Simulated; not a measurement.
Species: C$_{2}$H$_{10}$O$_{2}$Si$_{2}$ (charge 0, singlet). 
Coordinates optimised at B3LYP-D3(BJ)/def2-TZVP:
```
Si
O 1 1.6466
Si 2 1.6356 1 143.74
O 1 1.6534 2 110.01 3 -53.84
H 4 0.9601 1 118.47 2 -65.04
H 3 1.4794 2 108.49 1 -160.54
H 3 1.4820 6 109.15 2 120.29
H 3 1.4830 6 109.23 7 118.85
C 1 1.8568 2 110.04 3 61.86
H 9 1.0916 1 111.01 2 179.58
H 9 1.0918 10 107.86 1 -121.45
H 9 1.0919 10 108.16 11 -116.64
C 1 1.8611 2 106.40 3 -174.72
H 13 1.0918 1 111.12 2 179.64
H 13 1.0921 14 108.15 1 -121.78
H 13 1.0926 14 108.08 15 -116.08
```
Charge 0, spin multiplicity 1.

Property: vertical triplet-singlet gap (E(triplet) - E(singlet); each state is the SCF solution reached for its spin; for the triplet T1 is 0.046), in kcal/mol. Valence correlation only, unless marked. Open shells are spin-unrestricted. No spin-orbit coupling. Non-relativistic. 

```json
[
 {"level": "SVWN5/def2-TZVPD", "program": "unnamed code", "vertical triplet-singlet gap (kcal/mol)": "138.6"},
 {"level": "BHLYP/def2-TZVPD", "program": "unnamed code", "vertical triplet-singlet gap (kcal/mol)": "173.6"},
 {"level": "wB97M-V/def2-TZVPD", "program": "unnamed code", "vertical triplet-singlet gap (kcal/mol)": "171.5"},
 {"level": "B2PLYP/def2-TZVPD", "program": "unnamed code", "vertical triplet-singlet gap (kcal/mol)": "175.5"},
 {"level": "MP2/aug-cc-pV(D+d)Z", "program": "unnamed code", "vertical triplet-singlet gap (kcal/mol)": "179.2"},
 {"level": "CCSD(T)/aug-cc-pV(D+d)Z", "program": "unnamed code", "vertical triplet-singlet gap (kcal/mol)": "170.0"}
]
```
